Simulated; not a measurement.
Isolated molecules relaxed with PBE0-D4/def2-TZVP; ΔE leaves out vibrations. CCSD(T)/CBS is the MP2 limit (def2-TZVPP, def2-QZVPP) plus CCSD(T) − MP2 in def2-TZVPP, frozen cores. Functionals use def2-TZVPP. For Ga outer-core shells are correlated without core-valence functions, which leaves a few kJ/mol of doubt a bond. Scalar relativity is left out up to krypton. One conformer a species, not always the lowest.

Reaction (ligand exchange at the Si–S bond): `O[SiH2]SC[SiH3]` + `[NH2][GaH][OH]` → `[NH2][GaH][O][SiH2]O` + `[SiH3]CS`

```csv
level,ΔE (kJ/mol)
PBE0-D4,-64.3
PBE0,-65.5
HF/def2-TZVPP,-95.7
HF/CBS(def2),-97.0
```

What does CCSD(T)/CBS give? (An estimate is asked.)

The program gave: -72.4 kJ/mol. The listed levels differ from it by 8.1, 6.9, -23.3, -24.6 kJ/mol.

Largest T1 diagnostic among the species: 0.014.

In def2-TZVPP, CCSD(T) changes the Hartree–Fock value by +17.6 kJ/mol (the triples alone add +3.5 kJ/mol) and MP2 changes it by +21.3 kJ/mol. From PBE to PBE0 (25 % exact exchange), in def2-TZVPP and without D4, ΔE moves by −5.9 kJ/mol.

CCSD(T)/CBS has its own doubt, a few kJ/mol and more with outer-core shells, so smaller differences from it don't rank the levels.

Wall times of runs on species here (7 to 13 atoms): PBE0-D4/def2-TZVPP single point (4 runs), 1.8 to 6 s each; CCSD(T)/def2-TZVPP single point (4 runs), 26 s to 6.6 min each. They ran on 2 to 4 threads of Arm Neoverse V1 or Arm Neoverse V2 (where recorded). Some hosts were shared, so the times are rough. The program was a development build.
